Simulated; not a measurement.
Computed order of ionisation of flerovium. At each step one electron was removed from each of the four highest sub-shells of the ion before, moves of one valence electron (up to charge 6) and the configuration listed by NIST were tried, and the lowest configuration was kept. Code: a radial shooting solver on a logarithmic mesh with Libxc functionals. Model: scalar-relativistic Kohn-Sham, BLYP, spin-polarised, spherical densities, finite nucleus; Fermi nuclear charge, rms radius of each element as measured or else 0.836 A^(1/3) + 0.57 fm. Open shells are filled with parallel spins first.

\begin{tabular}{lrrr}
species & lowest configuration found & margin to the next tried (eV) & IE (eV) \\ \hline
Fl & [Rn] 5f14 6d10 7s2 7p2 & 11.481 & 6.360 \\
Fl+ & [Rn] 5f14 6d10 7s2 7p1 & 12.574 & 12.781 \\
Fl2+ & [Rn] 5f14 6d10 7s2 & 13.926 & 35.342 \\
Fl3+ & [Rn] 5f14 6d10 7s1 & 3.510 & 46.312 \\
Fl4+ & [Rn] 5f14 6d10 & 3.936 & 62.646 \\
Fl5+ & [Rn] 5f14 6d9 & 5.134 & 76.790 \\
Fl6+ & [Rn] 5f14 6d8 & 6.366 & 91.452 \\
Fl7+ & [Rn] 5f14 6d7 & 65.267 & 106.58 \\
Fl8+ & [Rn] 5f14 6d6 & 66.603 & 122.17 \\
Fl9+ & [Rn] 5f14 6d5 & 67.937 & 142.52 \\
Fl10+ & [Rn] 5f14 6d4 & 64.946 & 159.33 \\
Fl11+ & [Rn] 5f14 6d3 & 66.835 & 176.48 \\
Fl12+ & [Rn] 5f14 6d2 & 68.833 & 193.93 \\
Fl13+ & [Rn] 5f14 6d1 & 70.962 & 211.62 \\
\end{tabular}

Open shells are spherical and high-spin; term and fine-structure splittings are not resolved. Spin-orbit splitting is averaged out at the scalar-relativistic level.

Timing: 15 timed runs behind this took 0.26 to 2.7 s of wall time each (median 0.28 s), on one thread (processor not recorded).
